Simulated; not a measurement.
Species: No2+. Configuration: [Xe] 4f14 5d10 5f14 6s1.5 6p6 6d0.5 (fractional occupations, a model configuration). Method: scalar-relativistic Kohn-Sham, r2SCAN, spin-polarised, spherical densities, finite nucleus; open shells are filled with parallel spins first (spin-orbit coupling, left out, can overturn this in heavy ions); meta-GGA in the generalised Kohn-Sham scheme; Fermi nuclear charge, rms radius 5.9 fm (estimated from 0.836 A^(1/3) + 0.57 fm); computed with a radial shooting solver on a logarithmic mesh with Libxc functionals.

Normalised radial functions P(r) = r R(r), r in bohr:

r          6p down    6d up
0.0006743   0.0018   0.0000
0.0009286   0.0030   0.0000
0.001269    0.0048   0.0000
0.001733    0.0078   0.0000
0.002387    0.0127   0.0001
0.003261    0.0204   0.0003
0.004455    0.0322   0.0006
0.006135    0.0504   0.0013
0.008381    0.0757   0.0029
0.01145     0.1087   0.0061
0.01577     0.1466   0.0131
0.02154     0.1751   0.0260
0.02943     0.1720   0.0484
0.04053     0.1045   0.0826
0.05537    -0.0354   0.1199
0.07564    -0.1944   0.1376
0.1042     -0.2321   0.0950
0.1423     -0.0290  -0.0256
0.1944      0.2746  -0.1613
0.2677      0.2765  -0.1649
0.3658     -0.1607   0.0346
0.4997     -0.4956   0.2610
0.6881     -0.1467   0.2305
0.9401      0.5692  -0.0895
1.284       0.9471  -0.4593
1.769       0.7815  -0.6653
2.416       0.3990  -0.6434
3.301       0.1233  -0.4692
4.546       0.0195  -0.2400
6.21        0.0014  -0.0791
8.484       0.0000  -0.0141

6p down: eigenvalue -42.841 eV, 4 radial nodes at r = 0.0517, 0.147, 0.332, 0.735 bohr, <r> = 1.53 bohr, 90 % of the charge inside 2.22 bohr. 6d up: eigenvalue -13.628 eV, 3 radial nodes at r = 0.135, 0.351, 0.874 bohr, <r> = 2.53 bohr, 90 % of the charge inside 3.90 bohr.

Time and hardware: the run behind this needed 0.39 s (wall time) on one thread (processor not recorded).
